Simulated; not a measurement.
All-electron atom: the terbium ion Tb2+ in [Xe] 4f9.

All-electron calculation, scalar-relativistic Kohn-Sham, PBEsol, spin-polarised, spherical densities, finite nucleus; open shells are filled with parallel spins first (spin-orbit coupling, left out, can overturn this in heavy ions); Fermi nuclear charge, rms radius 5.06 fm. Program: a radial shooting solver on a logarithmic mesh with Libxc functionals.

Energy parts (Ry):
total: -23407.2183
kinetic: 25187.1340
electron-nucleus: -57146.4712
Hartree: 9055.7808
exchange-correlation: -503.6619

Orbitals (lengths in bohr, moments of r in powers of bohr; r(90%) holds 90 % of the orbital's charge):
orbital  occ.  eigenvalue (Ry)   <1/r>  r(90%)
1s up       1        -3810.453   73.06  0.0389
1s down     1        -3810.453   73.06  0.0389
2s up       1        -632.5137   16.96   0.142
2s down     1        -632.5099   16.96   0.142
2p up       3        -562.2900   15.80   0.132
2p down     3        -562.2873   15.80   0.132
3s up       1        -141.0880   6.232   0.351
3s down     1        -140.9497   6.236   0.351
3p up       3        -119.4259   5.851   0.356
3p down     3        -119.2882   5.856   0.356
3d up       5        -91.15343   5.552   0.337
3d down     5        -91.04746   5.556   0.337
4s up       1        -28.84128   2.628   0.778
4s down     1        -28.53266   2.627   0.778
4p up       3        -21.70821   2.412   0.835
4p down     3        -21.40227   2.411   0.835
4d up       5        -11.91526   2.124   0.938
4d down     5        -11.61295   2.122   0.940
4f up       7         -1.34118   1.526    1.53
4f down     2         -1.07931   1.482    1.65
5s up       1         -4.58220   1.005    1.90
5s down     1         -4.42256  0.9904    1.93
5p up       3         -2.89448  0.8419    2.27
5p down     3         -2.77756  0.8255    2.32

The highest occupied level is 4f down at -14.685 eV. Spin moment in Bohr magnetons: 5. The electron density at the nucleus is 7.193e+05 e/bohr^3 (large components only). For comparison, the ionisation energy in NIST's Atomic Spectra Database is 21.82 eV (semi-empirical). In exact Kohn-Sham theory the highest level is minus the ionisation energy, but local and semilocal functionals leave it too shallow, through self-interaction and a potential that decays too fast; potentials with the right tail come closer. Summed over all electrons, <r^2> = 38.78 bohr^2, which gives a Langevin (diamagnetic) susceptibility term of -30.7 x 10^-6 cm^3/mol.

Run time: the calculation behind this took 0.27 s of wall time on one thread (processor not recorded).
